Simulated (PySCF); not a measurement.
**Removing the step error of a finite difference**

System: propyne (C3H4), singlet, geometry from GFN2-xTB, atoms displaced at random by about 0.03 Å a coordinate. Level: PySCF with TPSS/STO-3G, gradient. Sums are taken with unrounded values, so a last digit can differ.

Central differences of the energy along y of atom 4 gave a gradient component of 0.000561 Eh/bohr at step 0.05 and 0.000532 Eh/bohr at step 0.2 (atomic units).

Q: Extrapolate to zero step.

A: The leading error of a symmetric difference goes as h², so A(h) = A0 + c h². Then c = (0.000532 - (0.000561))/(0.2² - 0.05²) = -0.000761 (atomic units) and A0 = 0.000561 - c × 0.05² = 0.000563 Eh/bohr. The analytic value from the same program and level (with grid response) is 0.000563 Eh/bohr: the smaller step missed it by -0.000002, the extrapolation by 0.000000.
